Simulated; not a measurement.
Ionisation ladder of mendelevium, from Md44+ to Md65+. Each ion is in the ground configuration listed by NIST, and IE = E(next ion) - E(this ion). Calculated with a radial shooting solver on a logarithmic mesh with Libxc functionals: scalar-relativistic Kohn-Sham, LDA (Slater exchange, VWN5 correlation), spin-polarised, spherical densities, finite nucleus; open shells are filled with parallel spins first (spin-orbit coupling, left out, can overturn this in heavy ions); Fermi nuclear charge, rms radius 5.89 fm (estimated from 0.836 A^(1/3) + 0.57 fm).

species   configuration  E (hartree)  IE, Delta-SCF (eV)  -e(HOMO) (eV)     HOMO  <r> HOMO (bohr)  IE, NIST (eV)    kind  error (eV)
Md44+    [Kr] 4d10 4f11  -34469.9464              2233.4         2195.4  4f down            0.279           2110  theory      +123.4
Md45+    [Kr] 4d10 4f10  -34387.8687              2312.0         2273.6  4f down            0.276           2200  theory      +112.0
Md46+     [Kr] 4d10 4f9  -34302.9036              2391.5         2352.6  4f down            0.274           2290  theory      +101.5
Md47+     [Kr] 4d10 4f8  -34215.0178              2471.8         2432.6  4f down            0.272           2390  theory       +81.8
Md48+     [Kr] 4d10 4f7  -34124.1794              2572.1         2531.9    4f up            0.269           2480  theory       +92.1
Md49+     [Kr] 4d10 4f6  -34029.6557              2655.4         2614.7    4f up            0.267           2580  theory       +75.4
Md50+     [Kr] 4d10 4f5  -33932.0721              2739.6         2698.5    4f up            0.265           2680  theory       +59.6
Md51+     [Kr] 4d10 4f4  -33831.3948              2824.7         2783.2    4f up            0.263           2760  theory       +64.7
Md52+     [Kr] 4d10 4f3  -33727.5906              2910.6         2868.7    4f up            0.261           2860  theory       +50.6
Md53+     [Kr] 4d10 4f2  -33620.6272              2997.4         2955.2    4f up            0.259           2950  theory       +47.4
Md54+     [Kr] 4d10 4f1  -33510.4729              3085.1         3042.5    4f up            0.257           3050  theory       +35.1
Md55+         [Kr] 4d10  -33397.0972              3553.6         3516.1       4d            0.278           3513  theory       +40.6
Md56+          [Kr] 4d9  -33266.5059              3634.9         3597.3  4d down            0.276           3592  theory       +42.9
Md57+          [Kr] 4d8  -33132.9266              3716.6         3678.8  4d down            0.275           3675  theory       +41.6
Md58+          [Kr] 4d7  -32996.3457              3798.5         3760.6  4d down            0.274           3762  theory       +36.5
Md59+          [Kr] 4d6  -32856.7519              3880.7         3842.7  4d down            0.272           3845  theory       +35.7
Md60+          [Kr] 4d5  -32714.1371              3983.0         3944.0    4d up            0.271           3926  theory       +57.0
Md61+          [Kr] 4d4  -32567.7639              4067.5         4028.3    4d up            0.270           4109  theory       -41.5
Md62+          [Kr] 4d3  -32418.2848              4152.4         4113.0    4d up            0.268           4194  theory       -41.6
Md63+          [Kr] 4d2  -32265.6864              4237.6         4198.0    4d up            0.267           4286  theory       -48.4
Md64+          [Kr] 4d1  -32109.9577              4323.0         4283.3    4d up            0.266           4371  theory       -48.0
Md65+              [Kr]  -31951.0910              4850.7         4812.8       4p            0.267           4720  theory      +130.7

Reference values: NIST Atomic Spectra Database (exp. = measured, semi-emp. = semi-empirical, theory = theoretical value adopted there). The ionisation energy per charge of the ion left behind rises most, in proportion, at Md55+ ([Kr] 4d10), from 56.093 to 63.457 eV. Open shells are spherical and high-spin; term and fine-structure splittings are not resolved. Spin-orbit splitting is averaged out at the scalar-relativistic level.

Run times: 23 timed runs behind this took 0.17 to 0.22 s of wall time each (median 0.21 s), on one thread (processor not recorded).
